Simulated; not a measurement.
Gas-phase electronic energies from the program, PBE0-D4/def2-TZVP geometries. CCSD(T)/CBS adds triple-zeta CCSD(T) − MP2 to the extrapolated MP2 energy (def2 sets, frozen cores). This one scheme is used for every species. DFT in def2-TZVPP. B3LYP here is the variant with VWN-RPA as its local correlation; programs differ in this. HSE06 is defined as in plane-wave codes. One conformer a species, not always the lowest.

Reaction (formal exchange of groups at a C–B bond): `CCB(N)F` + `CCCCl` → `CCCCCCl` + `NBF`

Task: Is it downhill or uphill in electronic energy at CCSD(T)/CBS, and by how much? (Best estimate.)

Result: the program gave: Uphill: ΔE = +34.8 kJ/mol.

Task: What do these levels give: B3LYP-D4, CAM-B3LYP-D4, BLYP, PBE0, r2SCAN0, HSE06, BHLYP, CCSD/def2-SVP, CCSD(T)/def2-SVP, CCSD/def2-TZVPP, HF/CBS(def2), CCSD/CBS(def2)? (Best estimate.)

Result: the program gave: B3LYP-D4 37.7, CAM-B3LYP-D4 37.1, BLYP 39.7, PBE0 39.6, r2SCAN0 40.4, HSE06 39.6, BHLYP 38.6, CCSD/def2-SVP 32.6, CCSD(T)/def2-SVP 31.6, CCSD/def2-TZVPP 35.3, HF/CBS(def2) 35.9, CCSD/CBS(def2) 35.5 kJ/mol.

Largest T1 diagnostic among the species: 0.012.

Leaving LDA and LC-ωPBE aside and taking each functional with its dispersion term where it has one, the values, not all of them listed here, spread over 6.0 kJ/mol, from ωB97X-V to B97M-V. At CCSD(T), def2-SVP lies −3.3 kJ/mol from the extrapolated value and def2-TZVPP −0.3 kJ/mol.

Wall times of runs on species here (6 to 17 atoms): LC-wPBE/def2-TZVPP single point (3 runs), 1.9 to 3.6 s each on 2 to 4 threads, plus one NVIDIA H100 GPU for one of the runs; PBE0-D4/def2-TZVP vibrational analysis (3 runs), 11 s to 3.3 min each on 2 to 4 threads. They ran on various AMD EPYC and Arm Neoverse processors (where recorded). Some hosts and some GPUs were shared, and the program was a development build.
